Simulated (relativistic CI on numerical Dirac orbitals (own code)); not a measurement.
## Line list: Forbidden lines, Lv LX

These numbers are calculated, not measured: Dirac-Coulomb-Breit CI, orbitals from a KLI potential per configuration, model QED, unscaled Slater integrals (own radial code, finite nucleus).

Configurations in the expansion (outside the closed core [Ar] 3d10): 4s2 4p6 4d10 4f11, 4s2 4p6 4d9 4f12, 4s2 4p6 4d8 4f13, 4s2 4p6 4d10 4f10 5s, 4s2 4p6 4d10 4f9 5s2, 4s2 4p5 4d10 4f12, 4s2 4p6 4d10 4f10 5p, 4s2 4p6 4d10 4f9 5s 5p, 4s2 4p6 4d9 4f11 5s, 4s2 4p6 4d9 4f10 5s2, 4s2 4p4 4d10 4f13, 4s2 4p6 4d8 4f12 5s, 4s2 4p6 4d10 4f9 5p2, 4s 4p6 4d10 4f12, 4s2 4p5 4d9 4f13, 4s2 4p6 4d10 4f10 6s, 4p6 4d10 4f13, 4s 4p6 4d9 4f13, 4s 4p5 4d10 4f13, 4s 4p6 4d10 4f11 5s, 4p6 4d10 4f12 5s, 4p6 4d10 4f12 5p, 4p6 4d10 4f11 5s2. Levels of other configurations are missing.

```
λ vac (Å)                            Lower                            Upper  Type   A (s⁻¹)        gf  Branching (%)
   210.86   4s2 4p6 4d10 4f11 4I°_13/2 [7]  4s2 4p6 4d10 4f11 2K°_13/2 [30]    M1  2.44e+05  2.27e-05           21.5
   227.74  4s2 4p6 4d10 4f11 2K°_15/2 [11]  4s2 4p6 4d10 4f11 2L°_15/2 [31]    M1  5.74e+05  7.14e-05           50.2
   228.08   4s2 4p6 4d10 4f11 4I°_15/2 [1]  4s2 4p6 4d10 4f11 2K°_15/2 [11]    M1  6.28e+05  7.83e-05           99.7
   232.59   4s2 4p6 4d10 4f11 2H°_11/2 [3]  4s2 4p6 4d10 4f11 2I°_11/2 [17]    M1  3.97e+05  3.87e-05           96.8
   236.19   4s2 4p6 4d10 4f11 4G°_9/2 [13]   4s2 4p6 4d10 4f11 2F°_7/2 [32]    M1  1.64e+06  1.10e-04           67.7
   236.46    4s2 4p6 4d10 4f11 2H°_9/2 [8]   4s2 4p6 4d10 4f11 2G°_7/2 [29]    M1  4.89e+05  3.28e-05           36.6
   244.59  4s2 4p6 4d10 4f11 2I°_13/2 [16]  4s2 4p6 4d10 4f11 2H°_11/2 [36]    M1  3.16e+05  3.40e-05           27.2
   246.97   4s2 4p6 4d10 4f11 4F°_7/2 [10]   4s2 4p6 4d10 4f11 2G°_7/2 [29]    M1  3.12e+05  2.29e-05           23.4
   248.54  4s2 4p6 4d10 4f11 2K°_15/2 [11]  4s2 4p6 4d10 4f11 2K°_13/2 [30]    M1  5.96e+05  7.73e-05           52.5
   249.32  4s2 4p6 4d10 4f11 2I°_11/2 [17]  4s2 4p6 4d10 4f11 2H°_11/2 [36]    M1  5.49e+05  6.13e-05           47.2
   249.55   4s2 4p6 4d10 4f11 4F°_7/2 [10]   4s2 4p6 4d10 4f11 4F°_5/2 [27]    M1  1.54e+06  8.65e-05           79.6
   253.46   4s2 4p6 4d10 4f11 4S°_3/2 [12]   4s2 4p6 4d10 4f11 4F°_3/2 [28]    M1  1.27e+06  4.89e-05           66.7
   254.22   4s2 4p6 4d10 4f11 2H°_11/2 [3]   4s2 4p6 4d10 4f11 4G°_9/2 [13]    M1  9.11e+05  8.83e-05           80.1
   254.37   4s2 4p6 4d10 4f11 4I°_13/2 [7]  4s2 4p6 4d10 4f11 4I°_11/2 [25]    M1  2.21e+06  2.58e-04           88.0
   257.24    4s2 4p6 4d10 4f11 2P°_3/2 [4]   4s2 4p6 4d10 4f11 2D°_5/2 [14]    M1  4.28e+05  2.55e-05           89.5
   260.92    4s2 4p6 4d10 4f11 2G°_9/2 [2]   4s2 4p6 4d10 4f11 4F°_7/2 [10]    M1  1.07e+06  8.74e-05           94.1
   264.32    4s2 4p6 4d10 4f11 2H°_9/2 [8]   4s2 4p6 4d10 4f11 4I°_9/2 [26]    M1  1.03e+06  1.08e-04           57.8
   264.58    4s2 4p6 4d10 4f11 2G°_9/2 [2]   4s2 4p6 4d10 4f11 2H°_11/2 [9]    M1  1.60e+05  2.01e-05           33.8
   267.48    4s2 4p6 4d10 4f11 2D°_5/2 [5]   4s2 4p6 4d10 4f11 4D°_7/2 [21]    M1  3.83e+05  3.29e-05           56.8
   269.15   4s2 4p6 4d10 4f11 4D°_7/2 [21]   4s2 4p6 4d10 4f11 4D°_5/2 [34]    M1  1.06e+06  6.88e-05           54.2
   272.82   4s2 4p6 4d10 4f11 4I°_15/2 [1]   4s2 4p6 4d10 4f11 4I°_13/2 [7]    M1  1.47e+06  2.29e-04           96.0
   273.47    4s2 4p6 4d10 4f11 2D°_5/2 [5]   4s2 4p6 4d10 4f11 4D°_3/2 [19]    M1  1.05e+06  4.72e-05           98.8
   273.49   4s2 4p6 4d10 4f11 2H°_11/2 [9]   4s2 4p6 4d10 4f11 4I°_9/2 [26]    M1  7.09e+05  7.95e-05           39.7
   273.51  4s2 4p6 4d10 4f11 2L°_17/2 [18]  4s2 4p6 4d10 4f11 2L°_15/2 [31]    M1  5.04e+05  9.05e-05           44.1
   273.78    4s2 4p6 4d10 4f11 2G°_9/2 [2]    4s2 4p6 4d10 4f11 2H°_9/2 [8]    M1  7.09e+05  7.96e-05           69.1
   278.94    4s2 4p6 4d10 4f11 2P°_3/2 [4]   4s2 4p6 4d10 4f11 4S°_3/2 [12]    M1  8.99e+05  4.19e-05           92.2
   281.99   4s2 4p6 4d10 4f11 2H°_11/2 [3]   4s2 4p6 4d10 4f11 2H°_11/2 [9]    M1  3.11e+05  4.45e-05           65.6
   292.45   4s2 4p6 4d10 4f11 2H°_11/2 [3]    4s2 4p6 4d10 4f11 2H°_9/2 [8]    M1  3.16e+05  4.05e-05           30.8
   297.96    4s2 4p6 4d10 4f11 2F°_7/2 [6]   4s2 4p6 4d10 4f11 4D°_7/2 [21]    M1  2.84e+05  3.02e-05           42.0
   298.33    4s2 4p6 4d10 4f11 2F°_7/2 [6]   4s2 4p6 4d10 4f11 2F°_5/2 [20]    M1  7.63e+05  6.11e-05           73.4
```

Terms are leading LS components. Brackets give the number of a level in order of energy, since labels repeat. The list gives strong lines, with weight on those to low levels, among the lowest 400 of 9843 levels, so that lines to higher ones, which can be the strongest, are missing. Levels whose partners in the same complex of configurations lie outside the list can be far off, and so can their lines. Rates are taken at the computed energies, electric ones in the length gauge.

At this charge energies of transitions that change n are usually good to better than 1 %, and those within a shell (Δn = 0) to a few per cent.

LS names give the leading component of a level, which can be under half, so a name can repeat, a term be missing and a line seem to break the LS rules.

The calculation behind this took 11 s on one thread (processor not recorded).
